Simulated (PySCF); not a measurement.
Constitutional and geometric isomers with formula CH5NSi2. Isolated molecules, 0 K electronic values unless said otherwise. One relaxed conformer stands for each flexible species; it need not be the lowest. Strings in code marks are SMILES.

The dipole moment from two functionals at the same geometries (B3LYP-D3(BJ)/def2-TZVP), both in PySCF: PBE-D3(BJ)/def2-TZVP and B3LYP-D3(BJ)/def2-TZVP. B3LYP has the VWN-RPA correlation part, as in Gaussian. 

| species | PBE-D3(BJ)/def2-TZVP (D) | B3LYP-D3(BJ)/def2-TZVP (D) |
|---|---|---|
| `[SiH2]1[SiH2]N=C1` | 1.47 | 1.68 |
| `C1N[SiH2][SiH]=1` | 2.97 | 3.04 |
| `C(=[SiH]N)=[SiH2]` | 2.36 | 2.27 |
| `C1([SiH2][SiH2]1)=N` | 1.49 | 1.68 |

Over these rows, drawn at random from the members with no instability flagged (it was tested for open shells, ions and some series alone), PBE minus B3LYP-D3(BJ): mean -0.10 D, from -0.22 D to +0.09 D.
